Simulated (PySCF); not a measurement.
From one molecule to another.

First species: C₅H₉F₃P₂.
InChI=1S/C5H9F3P2/c1-3-4(2)9-10-5(6,7)8/h4H,3H2,1-2H3/t4-/m1/s1

Second species: C5H10F2O2.
Numbering: `[CH3:1][CH2:2][O:3][CH2:4][O:5][C:6]([CH3:7])([F:8])[F:9]` (hydrogens: H10, H11, H12 on C1; H13, H14 on C2; H15, H16 on C4; H17, H18, H19 on C7)

Structure used (GFN2-xTB), in Å, numbered top down from 1:
```
atom  x, y, z in Å
C1     3.2844    0.6883    0.1027
C2     1.8651    0.2024    0.3384
O3     1.3813   -0.3649   -0.8770
C4     0.1629   -0.9657   -0.7765
O5    -0.8589    0.0336   -0.5644
C6    -2.1089   -0.4230   -0.4250
C7    -3.1029    0.7080   -0.2742
F8    -2.4655   -1.2281   -1.4788
F9    -2.2022   -1.2788    0.6506
H10    3.2901    1.4461   -0.6751
H11    3.6882    1.1101    1.0188
H12    3.9106   -0.1399   -0.2168
H13    1.8417   -0.5638    1.1275
H14    1.2151    1.0328    0.6393
H15   -0.0297   -1.4764   -1.7269
H16    0.1145   -1.6842    0.0616
H17   -3.0593    1.3296   -1.1626
H18   -2.8378    1.2937    0.6000
H19   -4.0985    0.2895   -0.1581
```

Levels: PBE0/pcSseg-1 for dipole moment, HOMO energy, LUMO energy and HOMO–LUMO gap; GFN2-xTB for rotational constant A and rotational constant C. Geometries: GFN2-xTB. All species are isolated and taken at one optimised geometry, non-relativistic unless stated. Electronic properties by PySCF.

The conformers computed, where there is a choice (atom-mapped SMILES and torsion angles):
- `[CH3:1][CH2:2][C@@H:3]([CH3:4])/[P:5]=[P:6]/[C:7]([F:8])([F:9])[F:10]`: C1–C2–C3–C4 177°, C2–C3–P5–P6 -61°, P5–P6–C7–F8 -28°
- `[CH3:1][CH2:2][O:3][CH2:4][O:5][C:6]([CH3:7])([F:8])[F:9]`: C1–C2–O3–C4 174°, C2–O3–C4–O5 69°, O3–C4–O5–C6 -179°, C4–O5–C6–C7 -177°

```json
{"property": "dipole moment", "column X": "3.78 D", "column Y": "1.66 D"}
{"property": "HOMO energy", "column X": "-7.50 eV", "column Y": "-8.18 eV"}
{"property": "LUMO energy", "column X": "-3.18 eV", "column Y": "1.63 eV"}
{"property": "HOMO–LUMO gap", "column X": "4.32 eV", "column Y": "9.81 eV"}
{"property": "rotational constant A", "column X": "1.812 GHz", "column Y": "3.758 GHz"}
{"property": "rotational constant C", "column X": "0.490 GHz", "column Y": "0.696 GHz"}
```

Q: Which column belongs to which species?

A: Column X is the first species and column Y the second. The first has 19 atoms and 96 electrons, the second 19 and 74.

Q: How does each property change from the first species to the second?

A: dipole moment -2.12 D; HOMO energy -0.68 eV; LUMO energy +4.81 eV; HOMO–LUMO gap +5.49 eV; rotational constant A +1.946 GHz; rotational constant C +0.206 GHz.

On the first: In atomic units the dipole is 1.49 e·bohr (1 au = 2.5417 D).

On the second: The dipole equals about 5.5 × 10⁻³⁰ C·m (1 D = 3.33564 × 10⁻³⁰ C·m). A dipole of 1.66 D is allowed in C1, and pure rotational transitions are dipole-allowed.

Timing: of two timed runs behind this (PBE0/pcSseg-1 NMR shielding; inputs of 19 atoms), the shorter needed 75 s of wall time and the longer 1.9 min, on one thread of Arm Neoverse N1 (where recorded). Some hosts were shared with other jobs.
